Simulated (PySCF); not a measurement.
[At3]− at several levels of theory

Computed with PySCF 2.14.0 (density fitting, no spin-orbit coupling) at the geometry relaxed with B3LYP:

```xyz
3
[At3]− (triplet)
At    2.8097   -0.8355    0.0000
At   -2.1528    1.9898    0.0000
At   -0.6569   -1.1543    0.0000
```

| level | basis | state | HOMO (eV) | gap (eV) | charge on At1 (e) | dipole about the centre of mass (D) | largest force component (eV/Å) |
| --- | --- | --- | --- | --- | --- | --- | --- |
| B3LYP | At def2-SVP with ECP60 | triplet | -1.90 | 1.41 | -0.41 | 1.26 | 0.01 |
| revPBE | the same | triplet | -1.08 | 0.26 | -0.41 | 1.35 | 0.01 |
| HF | the same | triplet | -4.46 | 7.16 | -0.32 | 0.06 | 0.09 |
| PBE0 | the same | triplet | -2.23 | 1.86 | -0.40 | 1.20 | 0.17 |
| B3LYP | At def2-TZVP with ECP60 | triplet | -2.14 | 1.39 | -0.41 | 1.29 | 0.07 |

HOMO and gap are taken over both spins. Charges are Mulliken's, which hang on the basis. The relaxation used the grid (50, 194), these runs (75, 302) or, all-electron (x2c bases, spin-free X2C Hamiltonian), (99, 590).

What does PBE with At def2-SVP with ECP60 give here?

state triplet, HOMO (eV) -1.12, gap (eV) 0.22, charge on At1 (e) -0.41, dipole about the centre of mass (D) 1.35, largest force component (eV/Å) 0.09. Time: 3.7 s on 2 threads of Arm Neoverse V1 (shared host), from an already converged density.

Open shells may have lower solutions than the one found.

A gap near or under zero over both spins lies within a partly filled shell and is no excitation energy.
